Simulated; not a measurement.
One change: `C=C[SiH2]I` becomes `C=C[SiH2]Br`.

PBE0-D4/def2-TZVP geometries, multiplicity 1. Each molecule was computed in one conformer, which needn't be the lowest.

Elements past krypton have def2 core potentials. Scalar relativity is left out up to krypton.

| property | `C=C[SiH2]I` |
| --- | --- |
| size of the dipole moment (B3LYP/def2-TZVPP) / D | 1.95 |
| HOMO energy (PBE0/def2-TZVPP) / eV | -7.52 |
| HOMO energy (B3LYP/def2-TZVPP) / eV | -7.27 |
| HOMO–LUMO gap (ωB97M-V/def2-TZVPP) / eV | 10.48 |
| LUMO energy (PBE/def2-TZVPP) / eV | -2.07 |
| HOMO–LUMO gap (PBE0/def2-TZVPP) / eV | 6.38 |

**Question.** What does the change do to each property? (An estimate is asked.)

**Answer.** The program gave:
```
                                        property  `C=C[SiH2]Br`  shift
size of the dipole moment (B3LYP/def2-TZVPP) / D           2.03   0.08
              HOMO energy (PBE0/def2-TZVPP) / eV          -8.19  -0.67
             HOMO energy (B3LYP/def2-TZVPP) / eV          -7.93  -0.66
         HOMO–LUMO gap (ωB97M-V/def2-TZVPP) / eV          11.43   0.95
               LUMO energy (PBE/def2-TZVPP) / eV          -1.99   0.08
            HOMO–LUMO gap (PBE0/def2-TZVPP) / eV           7.17   0.79
```

With PBE0 the HOMO falls by 0.67 eV and the LUMO rises by 0.13 eV, so the gap widens by about 0.80 eV. PBE moves the HOMO by -0.56 eV and ωB97M-V by -0.75 eV. Dipoles are sizes alone; their direction can turn.

B3LYP here is the variant with VWN-RPA as its local correlation; programs differ in this.

Spin–orbit coupling is left out; it splits and shifts lone-pair levels of the heavy atoms by tenths of an eV.

Positive LUMOs are unbound, so they and the gaps depend on the basis.

Wall-clock times of runs on species here (9 atoms): PBE0-D4/def2-TZVPP single point (2 runs), 2.2 to 2.6 s each; B97M-V/def2-TZVPP single point (2 runs), 4.8 to 9 s each; wB97M-V/def2-TZVPP single point (2 runs), 7.5 to 10 s each; PBE0-D4/def2-TZVP relaxation (2 runs), 18 to 30 s each; PBE0-D4/def2-TZVP vibrational analysis (2 runs), 88 s to 1.8 min each. They ran on 4 threads of Arm Neoverse V1 or Intel Xeon at 2.6 GHz (where recorded). Some hosts were shared, so the times are rough. The program was a development build.
